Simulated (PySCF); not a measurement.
SMILES [N](C)(C)[AlH][CH](C)C (C₅H₁₄AlN) at its GFN2-xTB optimised geometry (Å):

```
21

Al    -0.3527    -0.7015     0.0000
H     -1.0822    -2.0614    -0.0083
N     -1.4247     0.7429     0.0000
C     -2.8606     0.5958    -0.1501
C     -1.0186     2.1276     0.1471
H     -3.3971     0.9953     0.7191
H     -3.2258     1.1159    -1.0442
H     -3.0901    -0.4686    -0.2443
H     -1.3004     2.7223    -0.7306
H     -1.4826     2.5861     1.0293
H      0.0654     2.1675     0.2640
C      1.6681    -0.7015     0.0000
C      2.3074    -0.0206    -1.2212
C      2.0773    -2.1810     0.0675
H      2.0865    -0.2043     0.8921
H      3.3971    -0.0398    -1.1558
H      2.0143    -0.5279    -2.1401
H      1.9891     1.0192    -1.2957
H      1.6582    -2.6520     0.9587
H      3.1619    -2.2965     0.0934
H      1.6978    -2.7223    -0.8006
```

Calculation: B3LYP/def2-SVP (PySCF 2.14.0).

Map of the electron localisation function on the plane z = 0.8 Å:

```
|000000000000000000000000000|
|000000000000000000000000000|
|000000000000000000000000000|
|000000000000000000000000000|
|000000001320000000000000000|
|000000027983001100000000000|
|000000049997258820000000000|
|000000029998699950000000000|
|000364006996799920000000000|
|003999700344589500000000000|
|006999920352110000000000000|
|006999943786100002530000000|
|002799833898511138995000000|
|000023311688315469998000000|
|000002200251007779996000000|
|000014300120006757861000000|
|000011000475114423310000000|
|000000004999820014434663000|
|000000018999920189758997000|
|000000028999800799957997000|
|000000006999500899943784000|
|000000001576000599710120000|
|000000000000000145200000000|
|000000000000000000000000000|
|000000000000000000000000000|
|000000000000000000000000000|
|000000000000000000000000000|
```
Scale: ten equal steps from 0.000 (start of '0') to 0.999 (end of '9'), in the order '0123456789'; x runs from -5.50 to 5.50, y from -5.50 (bottom) to 5.50 (top).
